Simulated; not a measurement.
## Nudged elastic band run: GaH7N2O

The input (input.yaml):

```yaml
crystal:
  periodic: [false, false, false]
  atoms:
    - { symbol: Ga, position_ang: [-0.19759, -0.191197, 0.130614] }
    - { symbol: H, position_ang: [-0.225215, -1.165128, 1.365616] }
    - { symbol: "N", position_ang: [1.509308, 0.422384, -0.522695] }
    - { symbol: H, position_ang: [2.315028, -0.161588, -0.268995] }
    - { symbol: H, position_ang: [1.571032, 0.588559, -1.534955] }
    - { symbol: "N", position_ang: [-1.566831, -0.13279, -1.111913] }
    - { symbol: H, position_ang: [-2.522374, -0.215951, -0.751925] }
    - { symbol: H, position_ang: [-1.548146, 0.622105, -1.804942] }
    - { symbol: O, position_ang: [0.06018, 1.818171, 1.073767] }
    - { symbol: H, position_ang: [0.927797, 1.661765, 0.5425] }
    - { symbol: H, position_ang: [0.310112, 1.744268, 2.014229] }
basis:
  gaussian: { orbitals: def2-SVP }
hamiltonian:
  xc: pbe
neb:
  order_check: false
  images: 7
  f_tol: 0.05
  max_iterations: 60
  final_atoms:
    - { symbol: Ga, position_ang: [0.04484223, 0.60809513, -0.63039571] }
    - { symbol: H, position_ang: [-0.20041806, 0.20702661, 3.49514168] }
    - { symbol: "N", position_ang: [1.65515902, -0.10990252, -1.151959] }
    - { symbol: H, position_ang: [1.73451803, -0.46412979, -2.10939319] }
    - { symbol: H, position_ang: [2.51608529, 0.38330273, -0.90156697] }
    - { symbol: "N", position_ang: [-1.55311774, 0.2249603, -1.43734092] }
    - { symbol: H, position_ang: [-1.6664107, -0.67015482, -1.91893302] }
    - { symbol: H, position_ang: [-2.40114412, 0.4459779, -0.90884076] }
    - { symbol: O, position_ang: [-0.06951705, 1.76266156, 0.76737044] }
    - { symbol: H, position_ang: [0.80611748, 2.02097905, 1.10657365] }
    - { symbol: H, position_ang: [-0.23281337, 0.58178184, 2.8206448] }
  initial_path:
    images:
      - { positions_ang: [[-0.19759, -0.191197, 0.130614], [-0.225215, -1.165128, 1.365616], [1.509308, 0.422384, -0.522695], [2.315028, -0.161588, -0.268995], [1.571032, 0.588559, -1.534955], [-1.566831, -0.13279, -1.111913], [-2.522374, -0.215951, -0.751925], [-1.548146, 0.622105, -1.804942], [0.06018, 1.818171, 1.073767], [0.927797, 1.661765, 0.5425], [0.310112, 1.744268, 2.014229]] }
      - { positions_ang: [[-0.15004362, -0.14321362, 0.09757772], [-0.18722671, -0.87297104, 1.50354627], [1.55598629, 0.31228411, -0.61917379], [2.27661672, -0.35645968, -0.48756068], [1.71981119, 0.66510557, -1.44425462], [-1.5862807, -0.09541478, -1.08976335], [-2.47303006, -0.36010163, -0.80065418], [-1.62695746, 0.67526575, -1.76894933], [0.06620959, 1.85907891, 0.96986325], [0.80862749, 1.74812257, 0.80658805], [0.22958825, 1.55890184, 1.96408166]] }
      - { positions_ang: [[-0.10249724, -0.09523024, 0.06454144], [-0.14923841, -0.58081408, 1.64147654], [1.60266459, 0.20218422, -0.71565257], [2.23820544, -0.55133135, -0.70612637], [1.86859037, 0.74165214, -1.35355423], [-1.60573039, -0.05803956, -1.0676137], [-2.42368612, -0.50425225, -0.84938336], [-1.70576893, 0.72842649, -1.73295666], [0.07223919, 1.89998681, 0.8659595], [0.68945798, 1.83448014, 1.07067609], [0.14906451, 1.37353568, 1.91393432]] }
      - { positions_ang: [[-0.05495086, -0.04724686, 0.03150516], [-0.11125012, -0.28865711, 1.77940681], [1.64934288, 0.09208434, -0.81213136], [2.19979416, -0.74620303, -0.92469205], [2.01736956, 0.81819871, -1.26285385], [-1.62518009, -0.02066435, -1.04546405], [-2.37434218, -0.64840288, -0.89811254], [-1.78458039, 0.78158724, -1.696964], [0.07826878, 1.94089472, 0.76205575], [0.57028848, 1.92083771, 1.33476414], [0.06854076, 1.18816953, 1.86378697]] }
      - { positions_ang: [[-0.00740448, 0.00073652, -0.00153112], [-0.07326182, 0.00349985, 1.91733708], [1.69602118, -0.01801555, -0.90861014], [2.16138288, -0.94107471, -1.14325773], [2.16614874, 0.89474527, -1.17215347], [-1.64462978, 0.01671087, -1.0233144], [-2.32499823, -0.7925535, -0.94684172], [-1.86339186, 0.83474799, -1.66097133], [0.08429838, 1.98180262, 0.658152], [0.45111897, 2.00719528, 1.59885218], [-0.01198298, 1.00280337, 1.81363963]] }
      - { positions_ang: [[0.0056572, 0.15257617, -0.15874727], [-0.10505088, 0.05438154, 2.31178823], [1.68580564, -0.0409873, -0.96944736], [2.05466667, -0.82183848, -1.3847916], [2.25363288, 0.76688464, -1.10450684], [-1.62175177, 0.06877323, -1.12682103], [-2.16035135, -0.76195383, -1.18986454], [-1.99782992, 0.73755546, -1.47293869], [0.04584452, 1.92701736, 0.68545661], [0.5398686, 2.01064122, 1.47578255], [-0.06719058, 0.89754799, 2.06539092]] }
      - { positions_ang: [[0.01871887, 0.30441583, -0.31596341], [-0.13683994, 0.10526323, 2.70623938], [1.6755901, -0.06395904, -1.03028457], [1.94795046, -0.70260225, -1.62632546], [2.34111702, 0.639024, -1.03686022], [-1.59887376, 0.12083559, -1.23032766], [-1.99570447, -0.73135416, -1.43288737], [-2.13226799, 0.64036294, -1.28490605], [0.00739067, 1.87223209, 0.71276122], [0.62861822, 2.01408716, 1.35271292], [-0.12239818, 0.7922926, 2.31714222]] }
      - { positions_ang: [[0.03178055, 0.45625548, -0.47317956], [-0.168629, 0.15614492, 3.10069053], [1.66537456, -0.08693078, -1.09112178], [1.84123424, -0.58336602, -1.86785932], [2.42860115, 0.51116337, -0.96921359], [-1.57599575, 0.17289795, -1.33383429], [-1.83105758, -0.70075449, -1.6759102], [-2.26670605, 0.54317042, -1.0968734], [-0.03106319, 1.81744683, 0.74006583], [0.71736785, 2.0175331, 1.22964328], [-0.17760577, 0.68703722, 2.56889351]] }
      - { positions_ang: [[0.04484223, 0.60809513, -0.63039571], [-0.20041806, 0.20702661, 3.49514168], [1.65515902, -0.10990252, -1.151959], [1.73451803, -0.46412979, -2.10939319], [2.51608529, 0.38330273, -0.90156697], [-1.55311774, 0.2249603, -1.43734092], [-1.6664107, -0.67015482, -1.91893302], [-2.40114412, 0.4459779, -0.90884076], [-0.06951705, 1.76266156, 0.76737044], [0.80611748, 2.02097905, 1.10657365], [-0.23281337, 0.58178184, 2.8206448]] }
```

Run as:

```bash
$ dft run input.yaml --threads 4 --pin off --max-ram 5120MiB --backend cpu --events-out ev --progress --plain --runs-dir out
```

Output, in part (warnings, iteration lines, the closing report on the highest movable image, with atoms numbered from 0):

```
NEB end point (image 0): max|allowed force component| = 2.698e-2 eV/Å (the criterion of neb.relax_end_points is 1.000e-2)
NEB end point (image 8): max|allowed force component| = 1.032e-2 eV/Å (the criterion of neb.relax_end_points is 1.000e-2)
NEB iter   1: max|band force component| = 5.457e1 eV/Å  barrier→ = 9.0931 eV  barrier← = 8.7552 eV  Δτ_max = 0.2000 Å  (251 SCF iters)
NEB iter   2: max|band force component| = 5.245e0 eV/Å  barrier→ = 2.6178 eV  barrier← = 2.2799 eV  Δτ_max = 0.2000 Å  (239 SCF iters)
NEB iter   3: max|band force component| = 3.018e0 eV/Å  barrier→ = 1.6104 eV  barrier← = 1.2726 eV  Δτ_max = 0.2000 Å  (228 SCF iters)
NEB iter   4: max|band force component| = 2.390e0 eV/Å  barrier→ = 1.2281 eV  barrier← = 0.8903 eV  Δτ_max = 0.2000 Å  (229 SCF iters)
NEB iter   5: max|band force component| = 9.605e-1 eV/Å  barrier→ = 0.9438 eV  barrier← = 0.6060 eV  Δτ_max = 0.1967 Å  (208 SCF iters)
NEB iter   6: max|band force component| = 2.182e0 eV/Å  barrier→ = 0.9099 eV  barrier← = 0.5720 eV  Δτ_max = 0.0999 Å  (215 SCF iters)
NEB iter   7: max|band force component| = 9.590e-1 eV/Å  barrier→ = 0.8131 eV  barrier← = 0.4752 eV  Δτ_max = 0.1324 Å  (201 SCF iters)
NEB iter   8: max|band force component| = 5.742e-1 eV/Å  barrier→ = 0.7009 eV  barrier← = 0.3631 eV  CI = image 4  Δτ_max = 0.2000 Å  (201 SCF iters)
NEB iter   9: max|band force component| = 7.989e-1 eV/Å  barrier→ = 0.9941 eV  barrier← = 0.6563 eV  CI = image 4  Δτ_max = 0.1984 Å  (212 SCF iters)
NEB iter  10: max|band force component| = 9.057e-1 eV/Å  barrier→ = 1.1718 eV  barrier← = 0.8339 eV  CI = image 4  Δτ_max = 0.2000 Å  (210 SCF iters)
NEB iter  11: max|band force component| = 1.220e0 eV/Å  barrier→ = 1.3192 eV  barrier← = 0.9813 eV  CI = image 4  Δτ_max = 0.1017 Å  (206 SCF iters)
NEB iter  12: max|band force component| = 4.338e-1 eV/Å  barrier→ = 1.2794 eV  barrier← = 0.9416 eV  CI = image 4  Δτ_max = 0.1984 Å  (199 SCF iters)
NEB iter  13: max|band force component| = 2.910e-1 eV/Å  barrier→ = 1.2522 eV  barrier← = 0.9143 eV  CI = image 4  Δτ_max = 0.1967 Å  (199 SCF iters)
NEB iter  14: max|band force component| = 3.562e-1 eV/Å  barrier→ = 1.2470 eV  barrier← = 0.9092 eV  CI = image 4  Δτ_max = 0.0999 Å  (207 SCF iters)
NEB iter  15: max|band force component| = 2.272e-1 eV/Å  barrier→ = 1.2441 eV  barrier← = 0.9063 eV  CI = image 4  Δτ_max = 0.1006 Å  (204 SCF iters)
NEB iter  16: max|band force component| = 1.042e-1 eV/Å  barrier→ = 1.2408 eV  barrier← = 0.9029 eV  CI = image 4  Δτ_max = 0.1995 Å  (197 SCF iters)
NEB iter  17: max|band force component| = 2.612e-1 eV/Å  barrier→ = 1.2393 eV  barrier← = 0.9014 eV  CI = image 4  Δτ_max = 0.0998 Å  (206 SCF iters)
NEB iter  18: max|band force component| = 3.092e-1 eV/Å  barrier→ = 1.2388 eV  barrier← = 0.9009 eV  CI = image 4  Δτ_max = 0.0500 Å  (201 SCF iters)
NEB iter  19: max|band force component| = 2.028e-1 eV/Å  barrier→ = 1.2378 eV  barrier← = 0.8999 eV  CI = image 4  Δτ_max = 0.0500 Å  (202 SCF iters)
NEB iter  20: max|band force component| = 8.516e-2 eV/Å  barrier→ = 1.2375 eV  barrier← = 0.8997 eV  CI = image 4  Δτ_max = 0.0998 Å  (200 SCF iters)
NEB iter  21: max|band force component| = 9.989e-2 eV/Å  barrier→ = 1.2374 eV  barrier← = 0.8995 eV  CI = image 4  Δτ_max = 0.0498 Å  (202 SCF iters)
NEB iter  22: max|band force component| = 7.168e-2 eV/Å  barrier→ = 1.2373 eV  barrier← = 0.8995 eV  CI = image 4  Δτ_max = 0.0499 Å  (199 SCF iters)
NEB iter  23: max|band force component| = 2.484e-2 eV/Å  barrier→ = 1.2373 eV  barrier← = 0.8994 eV  CI = image 4  Δτ_max = 0.0000 Å  (396 SCF iters)
Total energy: -57494.61369225 eV, -2112.8880819415 hartree
Atom 0 at    -0.002846     0.305137    -0.129171 Å, force    -0.001383     0.002340     0.001563 eV/Å
Atom 1 at    -0.226935    -0.251214     1.637418 Å, force     0.000524    -0.002452    -0.001128 eV/Å
Atom 2 at     1.693905     0.006682    -0.761899 Å, force     0.003908    -0.005417     0.004750 eV/Å
Atom 3 at     1.826965    -0.545854    -1.610948 Å, force    -0.000924     0.000316    -0.002972 eV/Å
Atom 4 at     2.435267     0.701919    -0.662144 Å, force    -0.000140     0.003787    -0.001588 eV/Å
Atom 5 at    -1.543991    -0.256057    -0.978106 Å, force    -0.002316    -0.002672    -0.000014 eV/Å
Atom 6 at    -2.401891    -0.120945    -0.432885 Å, force     0.000012     0.000671     0.000535 eV/Å
Atom 7 at    -1.694104     0.145733    -1.910161 Å, force     0.001207     0.001421     0.000005 eV/Å
Atom 8 at    -0.084606     1.907346     1.067026 Å, force    -0.000553     0.001069    -0.001233 eV/Å
Atom 9 at     0.779953     2.338769     1.219723 Å, force     0.000489    -0.001016     0.000417 eV/Å
Atom 10 at    -0.148415     0.759082     1.692448 Å, force    -0.000824     0.001954    -0.000335 eV/Å
Dipole moment:     0.257181     0.318087    -0.202177 e Å
```

It converged. The profile has 3 maxima (images 2, 4, 7) with wells between them (images 3, 5): this band takes more than one step, which may be the mechanism or a detour left from its start path. A vibrational analysis at the climbing image gives one clearly imaginary mode, 1014i cm⁻¹, and a faint second one (19i cm⁻¹) that may be numerical noise or a soft torsion: probably a first-order saddle point. The orbitals stay closed-shell, which can raise the energy where a bond breaks towards radicals; this wasn't checked here.

Final band (atoms are numbered from 1 in the order of the input):

| image | path coordinate (Å) | energy (eV) | Ga1–H2 (Å) | O9–H11 (Å) | H2–H11 (Å) |
| --- | --- | --- | --- | --- | --- |
| 0 | 0.00 | 0.00 | 1.57 | 0.98 | 3.03 |
| 1 | 1.52 | 0.31 | 1.58 | 0.98 | 2.85 |
| 2 | 3.05 | 0.44 | 1.58 | 0.98 | 2.79 |
| 3 | 4.58 | 0.25 | 1.59 | 0.98 | 2.22 |
| 4 | 6.10 | 1.24 | 1.87 | 1.31 | 1.01 |
| 5 | 7.57 | 0.39 | 3.08 | 2.31 | 0.77 |
| 6 | 9.03 | 0.43 | 3.83 | 2.33 | 0.77 |
| 7 | 10.49 | 0.44 | 3.77 | 2.42 | 0.77 |
| 8 | 11.95 | 0.34 | 4.15 | 2.37 | 0.77 |

Run time: 2.9 min on 4 threads of Arm Neoverse V1, on a shared host, peak memory 0.17 GiB.
